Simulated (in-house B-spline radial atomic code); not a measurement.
Inner levels of californium as electrons are removed. A shift is the extra binding of the orbital against the neutral atom ([Rn] 5f5/2(6) 5f7/2(4) 7s2). The density at the nucleus is averaged over the nuclear charge. Computed with a B-spline radial code for spherical atoms: Dirac-Hartree-Fock, jj configuration that fills j = l - 1/2 first, finite nuclei.

A number in brackets counts the electrons of a j subshell.

| ion | configuration | shift of 1s1/2 (eV) | shift of 3s1/2 (eV) | shift of 2p1/2 (eV) | radius of 1s1/2 (bohr) | radius of 3s1/2 (bohr) | radius of 2p1/2 (bohr) | Σ<r²> (bohr²) | change of density at nucleus (bohr⁻³) |
| --- | --- | --- | --- | --- | --- | --- | --- | --- | --- |
| Cf61+ | [Kr] 4d3/2(1) | 3623.61 | 3461.09 | 3612.96 | 0.012401 | 0.13168 | 0.04102 | 1.1456 | 4748.33 |
| Cf62+ | [Ar] 3d10 4s2 4p6 | 3746.66 | 3567.61 | 3732.75 | 0.012401 | 0.13156 | 0.041012 | 1.0541 | 6748.07 |
| Cf63+ | [Ar] 3d10 4s2 4p1/2(2) 4p3/2(3) | ? | ? | ? | ? | ? | ? | ? | ? |
| Cf64+ | [Ar] 3d10 4s2 4p1/2(2) 4p3/2(2) | 3998.97 | 3772.1 | 3971.05 | 0.0124 | 0.1314 | 0.040993 | 0.86083 | 11283.6 |
| Cf65+ | [Ar] 3d10 4s2 4p1/2(2) 4p3/2(1) | ? | ? | ? | ? | ? | ? | ? | ? |
| Cf66+ | [Ar] 3d10 4s2 4p1/2(2) | 4255.68 | 3979.27 | 4213.2 | 0.012399 | 0.13122 | 0.040973 | 0.67319 | 15934 |
| Cf67+ | [Ar] 3d10 4s2 4p1/2(1) | 4404.64 | 4092.41 | 4343.54 | 0.012399 | 0.13109 | 0.040968 | 0.59632 | 10486.1 |
| Cf68+ | [Ar] 3d10 4s2 | 4554.98 | 4206.29 | 4474.92 | 0.012398 | 0.13096 | 0.040961 | 0.52061 | 4910.97 |
| Cf69+ | [Ar] 3d10 4s1 | 4695.45 | 4315.04 | 4604.79 | 0.012398 | 0.13097 | 0.040951 | 0.44322 | -48605.2 |
| Cf70+ | [Ar] 3d10 | 4837 | 4424.4 | 4735.57 | 0.012397 | 0.13088 | 0.040941 | 0.36684 | -103040 |
| Cf71+ | [Ar] 3d3/2(4) 3d5/2(5) | 5071.11 | 4599.41 | 4967.92 | 0.012397 | 0.13047 | 0.040927 | 0.34547 | -99355 |
| Cf72+ | [Ar] 3d3/2(4) 3d5/2(4) | 5307.6 | 4775.66 | 5202.53 | 0.012398 | 0.13005 | 0.040912 | 0.32457 | -95614.4 |
| Cf73+ | [Ar] 3d3/2(4) 3d5/2(3) | 5546.49 | 4953.15 | 5439.4 | 0.012398 | 0.12963 | 0.040897 | 0.30411 | -91818.1 |
| Cf74+ | [Ar] 3d3/2(4) 3d5/2(2) | 5787.77 | 5131.89 | 5678.52 | 0.012398 | 0.12922 | 0.040882 | 0.28409 | -87966.2 |
| Cf75+ | [Ar] 3d3/2(4) 3d5/2(1) | ? | ? | ? | ? | ? | ? | ? | ? |
| Cf76+ | [Ar] 3d3/2(4) | 6277.53 | 5493.06 | 6163.55 | 0.012398 | 0.12839 | 0.04085 | 0.24533 | -80094.6 |
| Cf77+ | [Ar] 3d3/2(3) | 6539.5 | 5679.01 | 6413.29 | 0.012398 | 0.12795 | 0.040813 | 0.2277 | -75587.9 |
| Cf78+ | [Ar] 3d3/2(2) | 6804.15 | 5866.25 | 6665.31 | 0.012398 | 0.12751 | 0.040777 | 0.21045 | -71015.4 |
| Cf79+ | [Ar] 3d3/2(1) | 7071.47 | 6054.78 | 6919.6 | 0.012398 | 0.12707 | 0.040739 | 0.19357 | -66376.6 |
| Cf80+ | [Ne] 3s2 3p6 | 7341.48 | 6244.59 | 7176.18 | 0.012398 | 0.12664 | 0.040701 | 0.17705 | -61671.4 |
| Cf81+ | [Ne] 3s2 3p1/2(2) 3p3/2(3) | 7610.27 | 6410.01 | 7419.48 | 0.012397 | 0.12629 | 0.040667 | 0.15521 | -56438.8 |
| Cf82+ | [Ne] 3s2 3p1/2(2) 3p3/2(2) | 7881.13 | 6576.28 | 7664.46 | 0.012396 | 0.12595 | 0.040632 | 0.13367 | -51150.5 |

(1) Fill in the row of Cf63+.

(2) Fill in the row of Cf65+.

(3) Fill in the row of Cf75+.

Answers

(1) shift of 1s1/2 (eV): 3872.26; shift of 3s1/2 (eV): 3669.52; shift of 2p1/2 (eV): 3851.42; radius of 1s1/2 (bohr): 0.0124; radius of 3s1/2 (bohr): 0.13148; radius of 2p1/2 (bohr): 0.041002; Σ<r²> (bohr²): 0.95674; change of density at nucleus (bohr⁻³): 9001.6.

(2) shift of 1s1/2 (eV): 4126.77; shift of 3s1/2 (eV): 3875.35; shift of 2p1/2 (eV): 4091.64; radius of 1s1/2 (bohr): 0.0124; radius of 3s1/2 (bohr): 0.13131; radius of 2p1/2 (bohr): 0.040983; Σ<r²> (bohr²): 0.76632; change of density at nucleus (bohr⁻³): 13594.5.

(3) shift of 1s1/2 (eV): 6031.45; shift of 3s1/2 (eV): 5311.86; shift of 2p1/2 (eV): 5919.91; radius of 1s1/2 (bohr): 0.012398; radius of 3s1/2 (bohr): 0.1288; radius of 2p1/2 (bohr): 0.040866; Σ<r²> (bohr²): 0.2645; change of density at nucleus (bohr⁻³): -84058.3.

Timing: 23 timed runs behind this took 0.15 to 2 s of wall time each (median 0.36 s), on one thread (processor not recorded).
